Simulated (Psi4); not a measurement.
Cl3In, charge +2, singlet, at a GFN2-xTB geometry of the parent state (such geometries of metal compounds can be far from the true shape) (a state made from the parent by changing its charge) (all electrons, no relativity); B3LYP/STO-3G run with Psi4.

Psi4 was given this input:
```
memory 2 GB

molecule mol {
2 1
  In   -0.000000   -0.000000   -0.000000
  Cl    2.291653   -0.208185   -0.449253
  Cl   -0.922226   -1.032741    1.892033
  Cl   -1.369428    1.240926   -1.442780
}

set basis sto-3g
set reference rks
set scf_type pk

energy('b3lyp')
print_variables()
```

Write the output that Psi4 gives for this input, abridged.


```
   => Loading Basis Set <=

    Name: STO-3G
    Role: ORBITAL
    Keyword: BASIS

         ---------------------------------------------------------
                                   SCF
               by Justin Turney, Rob Parrish, Andy Simmonett
                          and Daniel G. A. Smith
                              RKS Reference
         ---------------------------------------------------------

  ==> Geometry <==

    Molecular point group: c1
    Full point group: C1

    Geometry (in Angstrom), charge = 2, multiplicity = 1:

       Center              X                  Y                   Z               Mass
    ------------   -----------------  -----------------  -----------------  -----------------
         IN           0.000000159086     0.000000000000    -0.000000000000   114.903878776000
         CL           2.291653159086    -0.208185000000    -0.449253000000    34.968852682000
         CL          -0.922225840914    -1.032741000000     1.892033000000    34.968852682000
         CL          -1.369427840914     1.240926000000    -1.442780000000    34.968852682000

  Running in c1 symmetry.

  Rotational constants: A =      0.05847  B =      0.05847  C =      0.02923 [cm^-1]
  Rotational constants: A =   1752.79542  B =   1752.79497  C =    876.39760 [MHz]
  Nuclear repulsion =  677.021379870600981

  Charge       = 2
  Multiplicity = 1
  Electrons    = 98
  Nalpha       = 49
  Nbeta        = 49

  ==> Algorithm <==

  SCF Algorithm Type is PK.
  DIIS enabled.
  MOM disabled.
  Fractional occupation disabled.
  Guess Type is SAD.
  Energy threshold   = 1.00e-06
  Density threshold  = 1.00e-06
  Integral threshold = 1.00e-12

  ==> Primary Basis <==

  Basis Set: STO-3G
    Blend: STO-3G
    Number of shells: 26
    Number of basis functions: 54
    Number of Cartesian functions: 56
    Spherical Harmonics?: true
    Max angular momentum: 2

  ==> DFT Potential <==

   => LibXC <=

    Version 7.1.2
    S. Lehtola, C. Steigemann, M. J. T. Oliveira, and M. A. L. Marques,  SoftwareX 7, 1–5 (2018) (10.1016/j.softx.2017.11.002)

   => Composite Functional: B3LYP <=

    B3LYP Hyb-GGA Exchange-Correlation Functional

    P. J. Stephens, F. J. Devlin, C. F. Chabalowski, and M. J. Frisch,  J. Phys. Chem. 98, 11623 (1994) (10.1021/j100096a001)

    Deriv               =              1
    GGA                 =           TRUE
    Meta                =          FALSE

    Exchange Hybrid     =           TRUE
    MP2 Hybrid          =          FALSE

   => Exchange Functionals <=

    0.0800   Slater exchange
    0.7200         Becke 88

   => Exact (HF) Exchange <=

    0.2000               HF

   => Correlation Functionals <=

    0.1900   Vosko, Wilk & Nusair (VWN5_RPA)
    0.8100   Lee, Yang & Parr

   => LibXC Density Thresholds  <==

    XC_HYB_GGA_XC_B3LYP:  1.00E-15

   => Molecular Quadrature <=

    Radial Scheme          =       TREUTLER
    Pruning Scheme         =           NONE
    Nuclear Scheme         =       TREUTLER

    Blocking Scheme        =         OCTREE
    BS radius alpha        =              1
    Pruning alpha          =              1
    Radial Points          =             75
    Spherical Points       =            302
    Total Points           =          79700
    Total Blocks           =            683
    Max Points             =            256
    Max Functions          =             43
    Weights Tolerance      =       1.00E-15

  ==> Integral Setup <==

  Using in-core PK algorithm.
   Calculation information:
      Number of atoms:                   4
      Number of AO shells:              26
      Number of primitives:             78
      Number of atomic orbitals:        56
      Number of basis functions:        54

      Integral cutoff                 1.00e-12
      Number of threads:                 1

  Performing in-core PK
  Using 2206710 doubles for integral storage.
  We computed 35221 shell quartets total.
  Whereas there are 61776 unique shell quartets.

  ==> DiskJK: Disk-Based J/K Matrices <==

    J tasked:                  Yes
    K tasked:                  Yes
    wK tasked:                  No
    Schwarz Cutoff:          1E-12

  Minimum eigenvalue in the overlap matrix is 3.4205657750E-01.
  Reciprocal condition number of the overlap matrix is 1.9595610678E-01.
    Using symmetric orthogonalization.

  ==> Pre-Iterations <==

  SCF Guess: Superposition of Atomic Densities via on-the-fly atomic UHF (no occupation information).

   -------------------------
    Irrep   Nso     Nmo
   -------------------------
     A         54      54
   -------------------------
    Total      54      54
   -------------------------

  ==> Iterations <==

                        Total Energy        Delta E     RMS |[F,P]|

   @RKS iter SAD: -7048.30329842716310   -7.04830e+03   0.00000e+00
   @RKS iter   1: -7049.42302341891718   -1.11972e+00   9.64117e-03 DIIS/ADIIS
   @RKS iter   2: -7047.84472961620395    1.57829e+00   1.93148e-02 DIIS/ADIIS
   @RKS iter   3: -7049.64497042793937   -1.80024e+00   2.64407e-03 DIIS/ADIIS
   @RKS iter   4: -7049.63975953834233    5.21089e-03   2.51338e-03 DIIS/ADIIS
   @RKS iter   5: -7049.60347149284189    3.62880e-02   3.76894e-03 DIIS/ADIIS
   @RKS iter   6: -7049.58949499936807    1.39765e-02   4.44781e-03 DIIS/ADIIS
   @RKS iter   7: -7049.61839667684580   -2.89017e-02   3.12438e-03 DIIS/ADIIS
   @RKS iter   8: -7049.65291647355025   -3.45198e-02   1.76337e-03 DIIS/ADIIS
   @RKS iter   9: -7049.64357836477939    9.33811e-03   2.35671e-03 DIIS/ADIIS
   @RKS iter  10: -7049.65783264988022   -1.42543e-02   1.32533e-03 DIIS/ADIIS
   @RKS iter  11: -7049.66368978176433   -5.85713e-03   4.36235e-04 DIIS/ADIIS
   @RKS iter  12: -7049.66338048304442    3.09299e-04   5.22332e-04 DIIS/ADIIS
   @RKS iter  13: -7049.66429583030549   -9.15347e-04   1.99296e-04 DIIS/ADIIS
   @RKS iter  14: -7049.66442940821889   -1.33578e-04   7.40322e-05 DIIS
   @RKS iter  15: -7049.66444639760266   -1.69894e-05   3.31546e-05 DIIS
   @RKS iter  16: -7049.66445028593171   -3.88833e-06   9.91594e-06 DIIS
   @RKS iter  17: -7049.66445065150947   -3.65578e-07   2.02679e-06 DIIS
   @RKS iter  18: -7049.66445066740289   -1.58934e-08   2.30992e-07 DIIS
  Energy and wave function converged.

  ==> Post-Iterations <==

   Electrons on quadrature grid:
      Ntotal   =   97.9999714754 ; deviation = -2.852e-05

    Orbital Energies [Eh]
    ---------------------

    Doubly Occupied:

       1A   -977.197143     2A   -142.363236     3A   -135.212422
       4A   -135.210456     5A   -135.210456     6A   -101.030822
       7A   -101.030821     8A   -101.030819     9A    -26.346933
      10A    -23.702123    11A    -23.695574    12A    -23.695573
      13A    -16.049578    14A    -16.047824    15A    -16.047823
      16A    -16.043032    17A    -16.043029    18A     -9.811367
      19A     -9.811341    20A     -9.811335    21A     -7.585658
      22A     -7.585653    23A     -7.585454    24A     -7.584500
      25A     -7.584398    26A     -7.584367    27A     -7.574615
      28A     -7.574428    29A     -7.574416    30A     -4.146714
      31A     -3.092939    32A     -3.088054    33A     -3.088050
      34A     -1.244884    35A     -1.237636    36A     -1.237636
      37A     -0.859109    38A     -0.859108    39A     -0.858179
      40A     -0.846011    41A     -0.846002    42A     -0.819770
      43A     -0.782945    44A     -0.782944    45A     -0.756626
      46A     -0.736007    47A     -0.736005    48A     -0.729402
      49A     -0.729402

    Virtual:

      50A     -0.712331    51A     -0.465388    52A     -0.425984
      53A     -0.278986    54A     -0.278986

    Final Occupation by Irrep:
              A
    DOCC [    49 ]
    NA   [    49 ]
    NB   [    49 ]

  @RKS Final Energy: -7049.66445066740289

   => Energetics <=

    Nuclear Repulsion Energy =            677.0213798706009811
    One-Electron Energy =              -11055.7410193556934246
    Two-Electron Energy =                3521.9903910754565004
    DFT Exchange-Correlation Energy =    -192.9352022577664911
    Empirical Dispersion Energy =           0.0000000000000000
    VV10 Nonlocal Energy =                  0.0000000000000000
    Total Energy =                      -7049.6644506674028889

Computation Completed

Properties will be evaluated at   0.000000,   0.000000,   0.000000 [a0]

Properties computed using the SCF density matrix

 Multipole Moments:

 ------------------------------------------------------------------------------------
     Multipole            Electronic (a.u.)      Nuclear  (a.u.)        Total (a.u.)
 ------------------------------------------------------------------------------------

 L = 1.  Multiply by 2.5417464519 to convert [e a0] to [Debye]
 Dipole X            :         -0.0000000           -0.0000021           -0.0000021
 Dipole Y            :         -0.0000334            0.0000000           -0.0000334
 Dipole Z            :          0.0000520           -0.0000000            0.0000520
 Magnitude           :                                                    0.0000618

 ------------------------------------------------------------------------------------

  Variable Map:
  ----------------------------------------------------------------------------
  "CURRENT ENERGY"              =>   -7049.664450667403
  "CURRENT REFERENCE ENERGY"    =>   -7049.664450667403
  "DD SOLVATION ENERGY"         =>       0.000000000000
  "DFT FUNCTIONAL TOTAL ENERGY" =>   -7049.664450667403
  "DFT TOTAL ENERGY"            =>   -7049.664450667403
  "DFT VV10 ENERGY"             =>       0.000000000000
  "DFT XC ENERGY"               =>    -192.935202257766
  "GRID ELECTRONS ALPHA"        =>      48.999985737718
  "GRID ELECTRONS BETA"         =>      48.999985737718
  "GRID ELECTRONS TOTAL"        =>      97.999971475436
  "NUCLEAR REPULSION ENERGY"    =>     677.021379870601
  "ONE-ELECTRON ENERGY"         =>  -11055.741019355693
  "PCM POLARIZATION ENERGY"     =>       0.000000000000
  "PE ENERGY"                   =>       0.000000000000
  "SCF ITERATION ENERGY"        =>   -7049.664450667403
  "SCF ITERATIONS"              =>      18.000000000000
  "SCF TOTAL ENERGY"            =>   -7049.664450667403
  "TWO-ELECTRON ENERGY"         =>    3521.990391075457
  "XC GRID RADIAL POINTS"       =>      75.000000000000
  "XC GRID SPHERICAL POINTS"    =>     302.000000000000
  "XC GRID TOTAL POINTS"        =>   79700.000000000000

  Array Variable Map:
  ----------------------------------------------------------------------------
  "CURRENT DIPOLE"              =>      -0.000002073828 ... 0.000051998265 1 by 3
  "SCF DIPOLE"                  =>      -0.000002073828 ... 0.000051998265 1 by 3
  "SCF TOTAL ENERGIES"          =>   -7048.303298427163 ... -7049.664450667403 1 by 19
```
